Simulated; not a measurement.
Calculated with an electronic-structure code (gas phase, PBE0-D4/def2-TZVP geometries, no zero-point term in ΔE). CBS: MP2 limit from def2 TZ/QZ plus the TZ coupled-cluster correction, frozen cores. DFT in def2-TZVPP. B3LYP here is the variant with VWN-RPA as its local correlation; programs differ in this. Each species was taken in one conformer, which may not be the lowest.

Consider the redistribution: `F[SiH2]N[SiH2]Cl` + `CCB(C)F` → `CB(F)[SiH2]F` + `CCN[SiH2]Cl`.

Task: Is it downhill or uphill in electronic energy at CCSD(T)/CBS, and by how much? (Best estimate.)

Result: Computed: Uphill: ΔE = +181.6 kJ/mol.

Task: What do these levels give: PBE-D4, r2SCAN-D4, B3LYP-D4, ωB97X-V, ωB97M-V, B2PLYP, PBE0, MP2/def2-TZVPP, SCS-MP2/def2-TZVPP, HF/CBS(def2), MP2/CBS(def2), CCSD/CBS(def2)? (An estimate is asked.)

Result: the program gave: PBE-D4 160.5, r2SCAN-D4 179.1, B3LYP-D4 172.9, ωB97X-V 173.6, ωB97M-V 183.2, B2PLYP 180.5, PBE0 170.4, MP2/def2-TZVPP 190.0, SCS-MP2/def2-TZVPP 185.3, HF/CBS(def2) 188.7, MP2/CBS(def2) 190.9, CCSD/CBS(def2) 183.1 kJ/mol.

Largest T1 diagnostic among the species: 0.013.

From PBE to PBE0 (25 % exact exchange), in def2-TZVPP and without D4, ΔE moves by +9.3 kJ/mol.

Wall-clock times of runs on species here (10 to 13 atoms): PBE-D4/def2-TZVPP single point (4 runs), 1.4 to 2.6 s each; PBE0-D4/def2-TZVP vibrational analysis (3 runs), 1.9 to 3 min each. They ran on 4 threads of various Intel Xeon processors (where recorded). Some hosts were shared with other jobs. The program was a development build.
